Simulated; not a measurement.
Series: H-ended C [110] rods of face-fused adamantane cages. Gas-phase values, no solvent. Each species was relaxed from one start; no search for lower structures was made at this level. Strings in code marks are SMILES. All members: neutral, multiplicity 1. Level: PBE-D3(BJ)/def2-SVP.  The removal energy is E(N − 1 electrons) − E(N electrons) at the parent's geometry; ε(HOMO) is measured against the vacuum level.

```csv
species,−ε(HOMO) (eV),vertical ionisation energy (Delta-SCF) (eV)
C46H52 rod of 10 cages,5.37,6.86
C38H44 rod of 8 cages,5.45,withheld
C30H36 rod of 6 cages `C1C2CC3C4CC56CC78CC9CC%10C%11CC%12%13CC(C2)(C(C14)C5C%12C%107)C3C6C%13C8C%11C9`,5.58,7.34
C22H28 rod of 4 cages `C1C2CC3C4CC56CC7CC8C9CC(C2)(C(C14)C85)C3C6C9C7`,5.80,7.76
C14H20 rod of 2 cages `C1C2CC3C4CC5CC(C14)C(C2)C3C5`,6.18,8.44
C10H16 rod of 1 cage `C1C2CC3CC1CC(C2)C3`,6.50,8.95
```

**Question.** Fit vertical ionisation energy (Delta-SCF) = a + b·x to the 5 complete rows by least squares, with x = −ε(HOMO) in eV. Give a, b and the rms residual, and predict the withheld value.

**Answer.** Means of the 5 rows: x̄ = 5.886, ȳ = 7.87 eV. Σ(x − x̄)² = 0.83072 and Σ(x − x̄)(y − ȳ) = 1.5235, so b = 1.834 and a = ȳ − b·x̄ = -2.925 eV. The rms residual is 0.046 eV. At x = 5.45 the line gives 7.07 eV. The run for C38H44 rod of 8 cages gave 7.06 eV, so the line is off by 0.01 eV, within twice the rms residual.

Codes: unnamed code.
